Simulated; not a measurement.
Reactions of CH$_{3}$BF$_{2}$O (`OB(F)CF`).

Isolated molecules relaxed with PBE0-D4/def2-TZVP; ΔE leaves out vibrations. CCSD(T)/CBS is the MP2 limit (def2-TZVPP, def2-QZVPP) plus CCSD(T) − MP2 in def2-TZVPP, frozen cores. This one scheme is used for every species. Functionals use def2-TZVPP. B3LYP here is the variant with VWN-RPA as its local correlation; programs differ in this. Triplets are unrestricted, without spin–orbit coupling. For Ge outer-core shells are correlated without core-valence functions, which leaves a few kJ/mol of doubt a bond. Scalar relativity is left out up to krypton. One conformer a species, not always the lowest.

```tsv
reaction	CCSD(T)/CBS(def2) (kJ/mol)
`OB(F)CF` + CH₃SH → `CSB(O)CF` + H–F	84
`OB(F)CF` + `[NH2][GeH3]` → `OB(F)[NH][GeH3]` + fluoromethane	-108
`OB(F)CF` + H₂O → `OB(O)CF` + H–F	36
`OB(F)CF` + CH₃OH → `COB(O)F` + fluoromethane	?
`OB(F)CF` → `[CH2]` (triplet) + `OB(F)F`	247
`OB(F)CF` + `BO` → `OBB(O)F` + fluoromethane	30
`OB(F)CF` + H₂ → `CB(O)F` + H–F	?
`OB(F)CF` + NH₃ → `NB(O)CF` + H–F	40
`OB(F)CF` + HCl → `OB(Cl)CF` + H–F	?
`OB(F)CF` + `C=CCO` → `C=CCOCF` + `OBF`	37
```

Problem. Fill in the missing values. (Best estimate.)

Solution. The program gave: `OB(F)CF` + CH₃OH → `COB(O)F` + fluoromethane: -123.1 kJ/mol; `OB(F)CF` + H₂ → `CB(O)F` + H–F: -127.2 kJ/mol; `OB(F)CF` + HCl → `OB(Cl)CF` + H–F: +71.8 kJ/mol.

Largest T1 diagnostic: 0.014, for `OBB(O)F`.

Wall times of runs on species here (2 to 13 atoms): PBE0-D4/def2-TZVPP single point (24 runs), 0.05 to 6 s each; PBE0-D4/def2-TZVP vibrational analysis (20 runs), 0.15 s to 2.7 min each. They ran on 2 to 4 threads of various AMD EPYC, Arm Neoverse and Intel Xeon processors (where recorded). Some hosts were shared, and the program was a development build.
